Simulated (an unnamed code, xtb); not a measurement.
Final energies of SeCl4, multiplicity 1 in kcal/mol relative to the start "tetrahedral", each level at its own relaxed geometry (xtb for GFN2-xTB, else the unnamed code in def2-TZVP; the unnamed code runs restricted). Saddle points were followed down their imaginary modes. A star marks a level that ends at another structure (bonds, symmetry or shape) than PBE0-D3(BJ). An optimiser finds the nearest stationary point, so a lower structure may exist.

The structure taken as zero, at PBE0-D3(BJ)/def2-TZVP:

```xyz
5

Se     0.2050     0.3493    -0.2438
Cl     0.0496     0.0962     1.8738
Cl     2.2520    -0.7444    -0.2757
Cl    -1.7727     1.5630    -0.2946
Cl    -0.7916    -1.3943    -0.9781
```
Charge 0, spin multiplicity 1.

| start | ends at PBE0-D3(BJ) as | GFN2-xTB | PBE0-D3(BJ) |
|---|---|---|---|
| trigonal monopyramidal | same bonds, four-coordinate with largest angles of 176° and 102° (C2v); against the zero: nearly the same geometry | 5.9* | 0.0 |
| tetrahedral | same bonds, four-coordinate with largest angles of 176° and 102° (C2v) | 0.0 | 0.0 |

* trigonal monopyramidal, GFN2-xTB: same bonds, trigonal monopyramidal (C3v); against PBE0-D3(BJ): Cl–Se 2.15/2.28 against 2.14/2.32 Å; sorted bond angles differing by up to 56°.
